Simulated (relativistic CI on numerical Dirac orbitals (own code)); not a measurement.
Inner-shell lines of Bi⁵⁰⁺

Method of calculation: Dirac-Coulomb-Breit CI, KLI orbitals optimised for each configuration, QED by a radiative potential, valence Slater integrals scaled by 0.85 (own radial code, finite nucleus).

CI space (outside the closed core 1s2 2p6 3s2 3p6 3d10): 2s2 4s2 4p3, 2s 4s2 4p4, 2s 4s2 4p3 5p, 2s2 4s 4p4, 2s 4s 4p5, 2s 4s 4p4 5p. Levels of other configurations are missing.

The table holds the strongest lines. The upper levels have an inner-shell vacancy. Auger decay, open to those above the ionisation limit, is not computed, and radiative decays to configurations outside the model are missing too. Absolute energies can be off by a few tenths of a per cent, and at this charge the scaling can make term splittings too narrow, so close lines can change order. LS names give the leading component, which can be well under half, for lower levels too. Brackets number the levels in order of energy.

| λ (Å) | Upper | Lower | A (s⁻¹) | gA (s⁻¹) |
| --- | --- | --- | --- | --- |
| 0.772514 | 2s 4s2 4p4 4P_5/2 [14] | 2s2 4s2 4p3 2D°_5/2 [3] | 1.26e+14 | 7.56e+14 |
| 0.772419 | 2s 4s2 4p4 2P_3/2 [15] | 2s2 4s2 4p3 2D°_5/2 [3] | 2.35e+14 | 9.39e+14 |
| 0.772365 | 2s 4s2 4p4 2S_1/2 [16] | 2s2 4s2 4p3 2P°_1/2 [4] | 2.82e+14 | 5.65e+14 |
| 0.772229 | 2s 4s2 4p4 4P_5/2 [14] | 2s2 4s2 4p3 4S°_3/2 [2] | 1.48e+14 | 8.89e+14 |
| 0.764272 | 2s 4s 4p5 2P°_3/2 [22] | 2s2 4s 4p4 2S_1/2 [6] | 1.20e+14 | 4.78e+14 |
| 0.764109 | 2s 4s2 4p4 4P_5/2 [14] | 2s2 4s2 4p3 2P°_3/2 [1] | 6.61e+13 | 3.96e+14 |
| 0.764042 | 2s 4s2 4p4 2D_3/2 [20] | 2s2 4s2 4p3 2P°_1/2 [4] | 1.18e+14 | 4.74e+14 |
| 0.764016 | 2s 4s2 4p4 2P_3/2 [15] | 2s2 4s2 4p3 2P°_3/2 [1] | 3.64e+14 | 1.45e+15 |
| 0.763762 | 2s 4s2 4p4 2D_5/2 [19] | 2s2 4s2 4p3 2D°_5/2 [3] | 1.79e+14 | 1.08e+15 |
| 0.763707 | 2s 4s2 4p4 4P_3/2 [17] | 2s2 4s2 4p3 4S°_3/2 [2] | 1.40e+14 | 5.58e+14 |
| 0.763693 | 2s 4s2 4p4 2D_3/2 [20] | 2s2 4s2 4p3 2D°_5/2 [3] | 2.34e+14 | 9.37e+14 |
| 0.763688 | 2s 4s 4p5 4P°_5/2 [21] | 2s2 4s 4p4 4P_5/2 [5] | 1.88e+14 | 1.13e+15 |
| 0.763638 | 2s 4s2 4p4 2P_1/2 [18] | 2s2 4s2 4p3 4S°_3/2 [2] | 3.00e+14 | 6.00e+14 |
| 0.763614 | 2s 4s2 4p4 2S_1/2 [16] | 2s2 4s2 4p3 2P°_3/2 [1] | 1.86e+14 | 3.71e+14 |
| 0.763412 | 2s 4s 4p5 2P°_3/2 [22] | 2s2 4s 4p4 4P_5/2 [5] | 2.43e+14 | 9.74e+14 |
| 0.717125 | 2s 4s 4p4 5p 4D°_7/2 [71] | 2s2 4s 4p4 4P_5/2 [5] | 7.60e+13 | 6.08e+14 |
| 0.717106 | 2s 4s 4p4 5p 4P°_3/2 [75] | 2s2 4s 4p4 2S_1/2 [6] | 7.66e+13 | 3.07e+14 |
| 0.717072 | 2s 4s2 4p3 5p 2D_5/2 [30] | 2s2 4s2 4p3 2P°_3/2 [1] | 7.75e+13 | 4.65e+14 |
| 0.716918 | 2s 4s 4p4 5p 4P°_3/2 [72] | 2s2 4s 4p4 4P_5/2 [5] | 7.72e+13 | 3.09e+14 |
| 0.716898 | 2s 4s2 4p3 5p 2F_7/2 [44] | 2s2 4s2 4p3 2D°_5/2 [3] | 7.81e+13 | 6.25e+14 |
| 0.716884 | 2s 4s2 4p3 5p 4D_3/2 [48] | 2s2 4s2 4p3 2P°_1/2 [4] | 7.89e+13 | 3.15e+14 |
| 0.716844 | 2s 4s2 4p3 5p 4P_5/2 [42] | 2s2 4s2 4p3 4S°_3/2 [2] | 6.41e+13 | 3.85e+14 |
| 0.716588 | 2s 4s2 4p3 5p 2P_3/2 [47] | 2s2 4s2 4p3 2D°_5/2 [3] | 6.78e+13 | 2.71e+14 |
| 0.713793 | 2s 4s 4p4 5p 4D°_7/2 [86] | 2s2 4s 4p4 4P_5/2 [5] | 3.67e+13 | 2.93e+14 |
| 0.713655 | 2s 4s 4p4 5p 4S°_3/2 [87] | 2s2 4s 4p4 4P_5/2 [5] | 7.35e+13 | 2.94e+14 |
| 0.713639 | 2s 4s 4p4 5p 2P°_3/2 [94] | 2s2 4s 4p4 2S_1/2 [6] | 7.88e+13 | 3.15e+14 |
| 0.713635 | 2s 4s2 4p3 5p 2D_5/2 [36] | 2s2 4s2 4p3 2P°_3/2 [1] | 1.04e+14 | 6.22e+14 |
| 0.713584 | 2s 4s 4p4 5p 4P°_5/2 [88] | 2s2 4s 4p4 4P_5/2 [5] | 1.04e+14 | 6.23e+14 |
| 0.713544 | 2s 4s 4p4 5p 4D°_7/2 [89] | 2s2 4s 4p4 4P_5/2 [5] | 7.19e+13 | 5.75e+14 |
| 0.713476 | 2s 4s2 4p3 5p 2P_3/2 [38] | 2s2 4s2 4p3 2P°_3/2 [1] | 7.43e+13 | 2.97e+14 |
| 0.713459 | 2s 4s2 4p3 5p 2D_5/2 [60] | 2s2 4s2 4p3 2D°_5/2 [3] | 7.84e+13 | 4.71e+14 |
| 0.713456 | 2s 4s2 4p3 5p 4P_5/2 [54] | 2s2 4s2 4p3 4S°_3/2 [2] | 7.45e+13 | 4.47e+14 |
| 0.71345 | 2s 4s2 4p3 5p 4P_3/2 [55] | 2s2 4s2 4p3 4S°_3/2 [2] | 8.32e+13 | 3.33e+14 |
| 0.713438 | 2s 4s2 4p3 5p 2F_7/2 [61] | 2s2 4s2 4p3 2D°_5/2 [3] | 8.37e+13 | 6.70e+14 |
| 0.713386 | 2s 4s2 4p3 5p 2D_3/2 [69] | 2s2 4s2 4p3 2P°_1/2 [4] | 8.51e+13 | 3.40e+14 |

Timing: the run behind this took 0.52 s on one thread (processor not recorded).
